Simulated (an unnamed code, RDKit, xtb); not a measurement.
Species: triiodo(methyl)silane, CH$_{3}$I$_{3}$Si, net charge 0, singlet state. SMILES: C[Si](I)(I)I

Atoms: C1, Si2, I3, I4, I5, H6, H7, H8. Bonds: C1-Si2, C1-H6, C1-H7, C1-H8, Si2-I3, Si2-I4, Si2-I5.

Optimised bond lengths (Å) and angles (degrees) at several levels: UFF with RDKit; GFN2-xTB with xtb; SVWN5/def2-TZVP with the unnamed code; B3LYP-D3(BJ)/def2-TZVP with the unnamed code; PBE0/def2-TZVP with the unnamed code.

```json
[
 {"coordinate": "C1-Si2", "UFF": "1.866", "GFN2-xTB": "1.885", "SVWN5/def2-TZVP": "1.841", "B3LYP-D3(BJ)/def2-TZVP": "___", "PBE0/def2-TZVP": "1.856"},
 {"coordinate": "C1-H6", "UFF": "1.109", "GFN2-xTB": "1.086", "SVWN5/def2-TZVP": "1.101", "B3LYP-D3(BJ)/def2-TZVP": "___", "PBE0/def2-TZVP": "1.092"},
 {"coordinate": "Si2-I3", "UFF": "2.463", "GFN2-xTB": "2.474", "SVWN5/def2-TZVP": "2.426", "B3LYP-D3(BJ)/def2-TZVP": "___", "PBE0/def2-TZVP": "2.440"},
 {"coordinate": "Si2-C1-H6", "UFF": "109.4", "GFN2-xTB": "110.9", "SVWN5/def2-TZVP": "109.6", "B3LYP-D3(BJ)/def2-TZVP": "109.7", "PBE0/def2-TZVP": "109.7"},
 {"coordinate": "H6-C1-H7", "UFF": "109.5", "GFN2-xTB": "108.1", "SVWN5/def2-TZVP": "109.4", "B3LYP-D3(BJ)/def2-TZVP": "109.3", "PBE0/def2-TZVP": "109.3"},
 {"coordinate": "C1-Si2-I3", "UFF": "109.4", "GFN2-xTB": "109.9", "SVWN5/def2-TZVP": "109.7", "B3LYP-D3(BJ)/def2-TZVP": "___", "PBE0/def2-TZVP": "109.7"},
 {"coordinate": "I3-Si2-I4", "UFF": "109.5", "GFN2-xTB": "108.8", "SVWN5/def2-TZVP": "109.3", "B3LYP-D3(BJ)/def2-TZVP": "___", "PBE0/def2-TZVP": "109.2"}
]
```

### Question
Some entries are withheld; supply them.

### Answer

- C1-Si2, B3LYP-D3(BJ)/def2-TZVP: 1.860
- C1-H6, B3LYP-D3(BJ)/def2-TZVP: 1.091
- Si2-I3, B3LYP-D3(BJ)/def2-TZVP: 2.456
- C1-Si2-I3, B3LYP-D3(BJ)/def2-TZVP: 109.5
- I3-Si2-I4, B3LYP-D3(BJ)/def2-TZVP: 109.4
